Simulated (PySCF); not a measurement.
C$_{4}$H$_{9}$, doublet, geometry from GFN2-xTB. Base run: PySCF with CCSD/STO-3G.

Here is a job for PySCF.
```python
from pyscf import gto, scf, cc

mol = gto.Mole()
mol.atom = '''
    C     0.00343895    0.02707874    0.36145372
    H     0.01593184   -0.10399431    1.46074042
    C     0.00475813    1.46920007    0.05225443
    H    -0.91648563    2.00955334   -0.04081729
    H     0.92724045    2.01071965   -0.02101528
    C     1.25810793   -0.66327342   -0.18430821
    H     1.28125383   -0.59348488   -1.26953638
    H     2.15523034   -0.19293024    0.21094343
    H     1.26733551   -1.71452144    0.09490627
    C    -1.26527340   -0.65633136   -0.15779662
    H    -1.31206581   -0.58413275   -1.24212382
    H    -1.27317201   -1.70816785    0.11918081
    H    -2.15145821   -0.18308581    0.25810204
'''
mol.basis = 'sto-3g'
mol.spin = 1
mol.verbose = 3
mol.build()

mf = scf.UHF(mol)
mf.kernel()

mycc = cc.CCSD(mf)
mycc.kernel()
print('E(CCSD) = %.10f' % mycc.e_tot)
mf.analyze()
```

Each row names what was changed in the base input (with any setting that the change needs).

```csv
change,ΔE vs base (kcal/mol),MP2 correlation (Eh),CC correlation without the perturbative part (Eh),basis functions
base,0.000,-0.19088,-0.25802,29
cc.diis_space = 3,0.000,-0.19088,-0.25802,29
frozen = 4,1.03,-0.18904,-0.25638,29
cc.level_shift = 0.2,0.000,-0.19088,-0.25802,29
cc.iterative_damping = 0.8,0.000,-0.19088,-0.25802,29
frozen = 5,(withheld),(withheld),(withheld),29
frozen = 3,0.83,-0.18939,-0.25669,29
method = ccsd(t),(withheld),-0.19088,-0.25802,29
method = mp2,(withheld),-0.19088,-,29
cc.diis_space = 10,0.000,-0.19088,-0.25802,29
```

Question: Complete the blanks.

Answer: 
- frozen = 5, ΔE vs base (kcal/mol): 19.10
- frozen = 5, MP2 correlation (Eh): -0.16860
- frozen = 5, CC correlation without the perturbative part (Eh): -0.22759
- method = ccsd(t), ΔE vs base (kcal/mol): -0.93
- method = mp2, ΔE vs base (kcal/mol): 42.13

Open shells are given as the SCF converged; they aren't shown to be the lowest states, and a large step between rows can be another state.
